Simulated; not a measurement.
Correlation energies from several functionals, in hartree. Species: Pd [Kr] 4d10; In2+ [Kr] 4d10 5s1; Rn [Rn]. Calculated with a radial shooting solver on a logarithmic mesh with Libxc functionals: non-relativistic Kohn-Sham, PBE, spin-polarised, spherical densities, point nucleus. Every spin shell is full or empty, so the densities are truly spherical. Functionals are evaluated on that one density, not self-consistently.

functional,Pd,In2+,Rn
PW92,-4.3417,-4.5663,-8.9914
VWN5,-4.3608,-4.5866,-9.0269
PZ,-4.3395,-4.5638,-9.0018
Chachiyo,-4.2824,-4.5064,-8.8947
PBEsol,-2.7350,-2.8732,-5.9524
PW91,-2.6075,-2.7466,-5.7063
AM05,-4.0378,-4.2552,-8.4811
OP (B88),-2.2471,-2.3509,-4.5787
revTPSS,-2.4470,-2.5699,-5.3668
r2SCAN,-2.4324,-2.5444,-5.3655
B95,-2.9222,-3.0993,-6.6063

Run times: 3 timed runs behind this needed 0.19 to 0.27 s of wall time each, on one thread of Arm Neoverse V2. The hosts were shared with other jobs, which can slow a run.
